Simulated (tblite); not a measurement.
Start geometry of `CC[Si@@H](S[SiH3])N(C)C` from a force field or distance geometry (Å):
```
atom  x, y, z in Å
C1    -1.626   -2.274    0.338
C2    -1.652   -0.943   -0.365
Si3    0.004   -0.274   -0.812
S4    -0.338    1.757   -1.491
Si5   -1.480    2.841   -0.015
N6     1.174   -0.164    0.508
C7     2.228   -1.164    0.401
C8     1.896    1.116    0.320
H9    -0.712   -2.856    0.265
H10   -1.968   -2.120    1.403
H11   -2.451   -2.896   -0.120
H12   -2.240   -1.094   -1.297
H13   -2.204   -0.222    0.264
H14    0.625   -1.075   -1.883
H15   -2.343    1.962    0.766
H16   -0.528    3.524    0.871
H17   -2.299    3.886   -0.659
H18    2.000   -1.940   -0.343
H19    2.471   -1.613    1.403
H20    3.187   -0.687    0.077
H21    2.867    1.128    0.826
H22    1.292    1.978    0.605
H23    2.092    1.156   -0.779
```

**Question.** What comes out of this run: GFN2-xTB geometry optimisation, gas phase (tblite)?

**Answer.** 
```
atom  x, y, z in Å
C1    -1.3709   -2.5452   -0.2591
C2    -1.4420   -1.0351   -0.0678
Si3   -0.0355   -0.1038   -0.9415
S4    -0.6961    1.8291   -1.6553
Si5   -1.6427    2.7165    0.0436
N6     1.2415    0.1817    0.1736
C7     1.7015   -0.8380    1.0873
C8     2.2690    1.1608   -0.1029
H9    -1.4253   -2.7976   -1.3149
H10   -0.4396   -2.9473    0.1332
H11   -2.1963   -3.0387    0.2516
H12   -2.3960   -0.6849   -0.4633
H13   -1.4461   -0.8038    0.9990
H14    0.3150   -0.7544   -2.2105
H15   -2.8342    1.9463    0.3845
H16   -0.7135    2.7378    1.1669
H17   -1.9743    4.0513   -0.4241
H18    0.8930   -1.5236    1.3190
H19    2.0442   -0.3715    2.0146
H20    2.5349   -1.4102    0.6638
H21    2.5835    1.6385    0.8284
H22    1.8779    1.9188   -0.7756
H23    3.1474    0.7003   -0.5674
```

The energy falls by 1.366 eV over 274 L-BFGS steps, the largest force on an atom goes from 2.50 to 0.008 eV/Å, and the atoms move by 1.050 Å rms after alignment. The bond that changes most is C2–Si3 (sp3 carbon bound to silicon to SiH silicon), which lengthens by 0.058 Å. Bonds longer at the end by more than 0.005 Å: 2 of 22; shorter: 15. Among the angles that change most is Si3–N6–C8, from 106.4° to 121.1°. Among the dihedrals that turn most is H14–Si3–N6–C7, from -17° to -84°. Rotational constants go from 1372, 874.5, 647.0 to 1302, 867.1, 657.2 MHz. The orientation of the end geometry is arbitrary; only internal coordinates are fixed.

Its GFN2-xTB frequencies are all real (lowest 29 cm⁻¹). The numbers are those of one conformer.

The numbers are calculated, not measured.

Wall-clock times with 23 atoms in the input: GFN2-xTB harmonic vibrations run, 1.4 s; GFN2-xTB geometry optimisation, 3.4 s. They ran on one thread of Arm Neoverse V1. This isn't a like-for-like benchmark. The hosts were shared with other jobs, which can slow a run.
